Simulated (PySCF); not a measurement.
**Does the structure fit the spectrum?**

A compound C6H4F3N3 gives the data below (simulated from a calculation) and was assigned the structure `C#CCn1ncc(C(F)(F)F)n1`.

13C{1H} NMR (computed): δ 149.9 (CH), 148.9 (C), 137.3 (CH), 135.5 (CH2), 131.9 (C), 131.4 (C).

1H NMR (600 MHz, computed): δ 9.50 (s, 1H), 7.52 (m, 1H), 6.62 (m, 1H), 6.30 (m, 1H).

Calculated, not measured (PySCF 2.14.0 with density-fitted response routines): coordinates at the GFN2-xTB level, shielding tensors at PBE0/pcSseg-1 (GIAO). One computed conformer, gas phase, non-relativistic, fast rotation and ring inversion assumed for equivalent nuclei.

Chemical shifts δ = σref − σ; 1H and 13C vs TMS, all at this level.

(1) Compare with the shifts computed for the proposed structure, pairing carbons in order of shift.

(2) Which isomer fits?

Results:

(1) Structure with atom numbers: `[CH:1]#[C:2][CH2:3][n:4]1[n:5][cH:6][c:7]([C:8]([F:9])([F:10])[F:11])[n:12]1` (H(Xn): hydrogen on atom n).

```
atom  computed for proposal  given list  difference
  C7                  146.1       149.9        -3.8
  C6                  139.1       148.9        -9.8
  C8                  130.8       137.3        -6.5
  C1                   83.6       135.5       -51.9
  C2                   81.4       131.9       -50.5
  C3                   46.3       131.4       -85.1
```

The rms difference is 45.9 ppm and the largest -85.1 ppm at C3 (propargylic sp3 CH2 bonded to N). The carbon types in order of shift don't match either: C, CH, C, CH, C, CH2 for the proposal against CH, C, CH, CH2, C, C in the data. The proposal doesn't fit.

(2) `C(=C)C1=C(C(F)(F)F)N=NN=C1`.

1. Carbon types of the structure: 3 × C, 2 × CH, 1 × CH2, which accounts for all hydrogens.
2. δC 149.9: aromatic CH next to a ring nitrogen; the adjacent pyridine-type nitrogen withdraws density from it.
3. δC 137.3: alkene CH; as expected for a trigonal carbon in a double bond.
4. δC 135.5: terminal =CH2 carbon; the olefinic region.
5. δC 131.9: CF3 carbon; 3 electronegative neighbours deshield it.

Other isomers checked: C#CCn1cc(C(F)(F)F)nn1 (rms 47.9 ppm).

The shifts were computed for this structure.

Splittings by 19F in the carbon and heteronuclear signals aren't shown, as no couplings were computed. Shifts are as computed. Against solution values, carbons near 30 ppm lie about +3 ppm off and those near 130 ppm about +5 ppm. Of 1211 compounds with measured shifts, 218 miss one by over three times the rms of a fit or turn the order of signals round; such compounds aren't used in these exercises. Multiplicities follow the n + 1 count of equivalent neighbours, as no J values were calculated; m marks all less simple cases, F and P coupling included.

Cost: 3 timed runs behind this (PBE0/pcSseg-1 NMR shielding; inputs of 16 atoms) took 42 s to 2.6 min of wall time each, on one thread of Arm Neoverse V1 (where recorded). Some hosts were shared with other jobs.
